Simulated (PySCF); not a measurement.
**Unknown compound**

An unknown has the formula C$_{5}$H$_{4}$F$_{4}$O. Its calculated NMR data are:

1H NMR (500 MHz, computed): δ 2.15 (m, 1H), 2.08 (m, 1H), 1.58 (m, 1H), 1.46 (m, 1H).

13C{1H} NMR (computed): δ 173.3 (C), 133.9 (C), 28.6 (CH), 17.9 (CH), 16.9 (CH2).

Non-relativistic Hamiltonian, no solvent model, one conformer, averaged over atoms made equivalent by symmetry, fast rotation or ring inversion. PBE0/pcSseg-1 with gauge-including orbitals; coordinates at the GFN2-xTB level; PySCF 2.14.

Shifts are taken against calculated references (same method and geometry level): 1H (σ = 31.72 ppm) and 13C (σ = 186.93 ppm) vs TMS.

Choose the structure that fits.
A. FC(F)(F)[C@]1(F)C=COC1
B. O=C(F)[C@@H]1C[C@H]1C(F)(F)F
C. FC1=COC[C@@H]1C(F)(F)F
D. C=C(O/C=C\F)C(F)(F)F

Answers

B. 

- Rings plus π bonds: 2 (1 ring in the answer).
- 5 carbon signals for 5 carbons: no two carbons are equivalent.
- Carbon types of the structure: 2 × C, 2 × CH, 1 × CH2, which accounts for all hydrogens.
- δC 173.3: carbonyl carbon.
- δC 133.9: CF3 carbon; 3 electronegative neighbours deshield it.
- δC 28.6, 17.9, 16.9: three-membered-ring carbon; carbons of three-membered rings are unusually shielded.
- δH 2.15, 2.08, 1.58, 1.46: hydrogen on a three-membered-ring carbon.

The others: FC1=COC[C@@H]1C(F)(F)F has carbons computed at 152.1, 140.1, 134.6, 71.2, 51.8; C=C(O/C=C\F)C(F)(F)F has carbons computed at 154.8, 143.0, 131.3, 129.0, 104.7; FC(F)(F)[C@]1(F)C=COC1 has carbons computed at 164.6, 132.9, 108.8, 102.7, 78.5.

Splittings by 19F in the carbon and heteronuclear signals aren't shown, as no couplings were computed. Shifts are as computed. Against solution values, carbons near 30 ppm lie about +3 ppm off and those near 130 ppm about +5 ppm. Of 1211 compounds with measured shifts, 218 miss one by over three times the rms of a fit or turn the order of signals round; such compounds aren't used in these exercises. No couplings were computed; multiplicities are counted from neighbouring protons, with m where these are inequivalent, close in shift, in a saturated or five-membered ring or joined by F or P, and br s for small geminal =CH2 splittings.

Time and hardware: 4 timed runs behind this (PBE0/pcSseg-1 NMR shielding; inputs of 14 atoms) needed 25 to 76 s of wall time each, on one thread of various Arm Neoverse and Intel Xeon processors (where recorded). Some hosts were shared with other jobs, which can slow a run.
